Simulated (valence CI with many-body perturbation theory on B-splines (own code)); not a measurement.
Level structure of Th84+

Computed by valence CI with perturbative core correlation (CI+MBPT): four valence electrons over a frozen Dirac-Fock core [He], radial functions for each j: 11 s, 11 p, 10 d, 8 f, 5 g, 2 h, with the one-electron correlation potential Σ1 (screened to all orders), the two-electron term Σ2, the three-electron term Σ3, Breit, model QED; selected single and double excitations, second order for the rest, scaled by the run's own slope (own B-spline code, finite nucleus).

No measured spectrum was set against this ion. As an estimate, large intervals hold to a few tenths of a per cent, small ones and those within an open d or f shell to about a per cent. Among the levels kept, up to 1000 cm⁻¹ of a level comes from second order outside the variational space, and about a tenth of that is noise between levels of different J, which matters for small intervals.

Levels 1 to 45 of 160, with energies above the lowest level, (2s^2 2p1/2^2) J=0. "Leading %" is the weight of the configuration and term that name the level; weights of strongly mixed levels are sums over their largest components and can fall short. In the jj column 3d3/2^4 stands for four electrons in 3d with j = 3/2. Lifetimes count E1, E2, E3, M1 and M2 decay at the calculated energies, and are blank where another channel may lead or the interval is too uncertain; long ones can be off by a factor of two.

| No. | Configuration | Term | J | E (Ry) | Leading % | Second component | Lifetime | Leading jj |
| --- | --- | --- | --- | --- | --- | --- | --- | --- |
| 1 | 2s²2p² | ³P | 0 | 0.0 | 68 | 32 % 2s²2p² ¹S |  | 2s^2 2p1/2^2 (100 %) |
| 2 | 2s²2p² | ³P | 1 | 263.1 | 100 |  | 3.76 ps | 2s^2 2p1/2 2p3/2 (100 %) |
| 3 | 2s²2p² | ¹D | 2 | 264.3 | 66 | 34 % 2s²2p² ³P | 297 ps | 2s^2 2p1/2 2p3/2 (100 %) |
| 4 | 2s2p³ | ³P° | 2 | 294.3 | 49 | 24 % 2s2p³ ⁵S° | 17.6 ps | 2s 2p1/2^2 2p3/2 (100 %) |
| 5 | 2s2p³ | ¹P° | 1 | 302.8 | 32 | 29 % 2s2p³ ³D° | 10.5 fs | 2s 2p1/2^2 2p3/2 (100 %) |
| 6 | 2s²2p² | ³P | 2 | 530.8 | 66 | 34 % 2s²2p² ¹D | 1.05 ps | 2s^2 2p3/2^2 (99 %) |
| 7 | 2s²2p² | ¹S | 0 | 537.0 | 67 | 32 % 2s²2p² ³P | 994 fs | 2s^2 2p3/2^2 (99 %) |
| 8 | 2s2p³ | ⁵S° | 2 | 554.9 | 51 | 46 % 2s2p³ ³D° | 43.1 fs | 2s 2p1/2 2p3/2^2 (100 %) |
| 9 | 2s2p³ | ³D° | 3 | 558.3 | 100 |  | 45.7 fs | 2s 2p1/2 2p3/2^2 (100 %) |
| 10 | 2s2p³ | ³P° | 0 | 565.2 | 100 |  | 13.7 fs | 2s 2p1/2 2p3/2^2 (100 %) |
| 11 | 2s2p³ | ³S° | 1 | 567.3 | 54 | 44 % 2s2p³ ³D° | 6.89 fs | 2s 2p1/2 2p3/2^2 (100 %) |
| 12 | 2s2p³ | ¹D° | 2 | 567.7 | 74 | 21 % 2s2p³ ³D° | 7.02 fs | 2s 2p1/2 2p3/2^2 (100 %) |
| 13 | 2s2p³ | ³P° | 1 | 568.2 | 65 | 33 % 2s2p³ ¹P° | 12.8 fs | 2s 2p1/2 2p3/2^2 (100 %) |
| 14 | 2p⁴ | ³P | 2 | 600.7 | 67 | 32 % 2p⁴ ¹D | 7.21 fs | 2p1/2^2 2p3/2^2 (99 %) |
| 15 | 2p⁴ | ¹S | 0 | 607.0 | 65 | 34 % 2p⁴ ³P | 6.79 fs | 2p1/2^2 2p3/2^2 (99 %) |
| 16 | 2s2p³ | ³P° | 2 | 828.4 | 50 | 20 % 2s2p³ ⁵S° | 14.1 fs | 2s 2p3/2^3 (100 %) |
| 17 | 2s2p³ | ¹P° | 1 | 836.8 | 35 | 26 % 2s2p³ ³D° | 5.80 fs | 2s 2p3/2^3 (100 %) |
| 18 | 2p⁴ | ³P | 1 | 865.9 | 100 |  | 4.66 fs | 2p1/2 2p3/2^3 (100 %) |
| 19 | 2p⁴ | ¹D | 2 | 867.2 | 67 | 33 % 2p⁴ ³P | 4.75 fs | 2p1/2 2p3/2^3 (100 %) |
| 20 | 2p⁴ | ³P | 0 | 1136.8 | 66 | 34 % 2p⁴ ¹S | 3.51 fs | 2p3/2^4 (100 %) |
| 21 | 2s²2p3s | ³P° | 0 | 1231.8 | 100 |  | 1.53 fs | 2s^2 2p1/2 3s (100 %) |
| 22 | 2s²2p3s | ³P° | 1 | 1232.0 | 67 | 33 % 2s²2p3s ¹P° | 1.31 fs | 2s^2 2p1/2 3s (100 %) |
| 23 | 2s²2p3p | ³D | 1 | 1240.7 | 74 | 22 % 2s²2p3p ¹P | 92.8 fs | 2s^2 2p1/2 3p1/2 (100 %) |
| 24 | 2s²2p3p | ³P | 0 | 1245.8 | 67 | 32 % 2s²2p3p ¹S | 54.7 fs | 2s^2 2p1/2 3p1/2 (99 %) |
| 25 | 2s2p²3s | ⁵P | 1 | 1260.8 | 39 | 32 % 2s2p²3s ³S | 1.53 fs | 2s 2p1/2^2 3s (100 %) |
| 26 | 2s2p²3s | ³P | 0 | 1264.8 | 67 | 32 % 2s2p²3s ¹S | 1.62 fs | 2s 2p1/2^2 3s (99 %) |
| 27 | 2s2p²3p | ³P° | 1 | 1270.6 | 33 | 20 % 2s2p²3p ⁵D° | 788 as | 2s 2p1/2^2 3p1/2 (100 %) |
| 28 | 2s2p²3p | ³P° | 0 | 1270.8 | 54 | 39 % 2s2p²3p ⁵D° | 71.2 fs | 2s 2p1/2^2 3p1/2 (100 %) |
| 29 | 2s²2p3p | ³D | 2 | 1320.7 | 51 | 32 % 2s²2p3p ¹D | 44.6 fs | 2s^2 2p1/2 3p3/2 (100 %) |
| 30 | 2s²2p3p | ³P | 1 | 1320.8 | 49 | 30 % 2s²2p3p ³S | 56.5 fs | 2s^2 2p1/2 3p3/2 (100 %) |
| 31 | 2s²2p3d | ³F° | 2 | 1326.7 | 75 | 20 % 2s²2p3d ¹D° | 1.66 fs | 2s^2 2p1/2 3d3/2 (100 %) |
| 32 | 2s²2p3d | ³D° | 1 | 1328.8 | 50 | 33 % 2s²2p3d ¹P° | 188 as | 2s^2 2p1/2 3d3/2 (100 %) |
| 33 | 2s²2p3d | ³P° | 2 | 1346.6 | 43 | 32 % 2s²2p3d ³D° | 317 as | 2s^2 2p1/2 3d5/2 (90 %) |
| 34 | 2s²2p3d | ³F° | 3 | 1347.1 | 45 | 33 % 2s²2p3d ¹F° | 290 as | 2s^2 2p1/2 3d5/2 (100 %) |
| 35 | 2s2p²3p | ³P° | 2 | 1350.2 | 35 | 16 % 2s2p²3p ⁵P° | 2.65 fs | 2s 2p1/2^2 3p3/2 (90 %) |
| 36 | 2s2p²3p | ³D° | 1 | 1350.5 | 29 | 22 % 2s2p²3p ¹P° | 966 as | 2s 2p1/2^2 3p3/2 (100 %) |
| 37 | 2s2p²3d | ³D | 1 | 1356.0 | 48 | 33 % 2s2p²3d ⁵F | 1.77 fs | 2s 2p1/2^2 3d3/2 (100 %) |
| 38 | 2s2p²3d | ³D | 2 | 1356.4 | 30 | 15 % 2s2p²3d ³F | 1.55 fs | 2s 2p1/2^2 3d3/2 (100 %) |
| 39 | 2s2p²3d | ³D | 3 | 1375.6 | 40 | 16 % 2s2p²3d ⁵D | 291 as | 2s 2p1/2^2 3d5/2 (100 %) |
| 40 | 2s2p²3d | ³D | 2 | 1377.1 | 26 | 24 % 2s2p²3d ³F | 292 as | 2s 2p1/2^2 3d5/2 (100 %) |
| 41 | 2s²2p3s | ³P° | 2 | 1500.8 | 99 |  | 2.07 fs | 2s^2 2p3/2 3s (99 %) |
| 42 | 2s²2p3s | ¹P° | 1 | 1501.7 | 66 | 33 % 2s²2p3s ³P° | 1.08 fs | 2s^2 2p3/2 3s (99 %) |
| 43 | 2s²2p3p | ³P | 1 | 1511.7 | 50 | 28 % 2s²2p3p ³S | 45.3 fs | 2s^2 2p3/2 3p1/2 (98 %) |
| 44 | 2s²2p3p | ³D | 2 | 1511.8 | 48 | 33 % 2s²2p3p ¹D | 49.4 fs | 2s^2 2p3/2 3p1/2 (98 %) |
| 45 | 2s2p²3s | ⁵P | 2 | 1521.6 | 83 | 9 % 2s2p²3s ³P | 2.46 fs | 2s 2p1/2 2p3/2 3s (99 %) |

The ionisation energy to 2s²2p ²P°1/2 of the next ion comes out as 29414 eV (NIST: 29410 ± 200 eV (theoretical)). All 160 levels together are meant to be complete up to 1789.0 Ry.

The run behind this needed 1.7 min of wall time on one thread of Arm Neoverse V1. The host was shared with other jobs, which can slow a run.
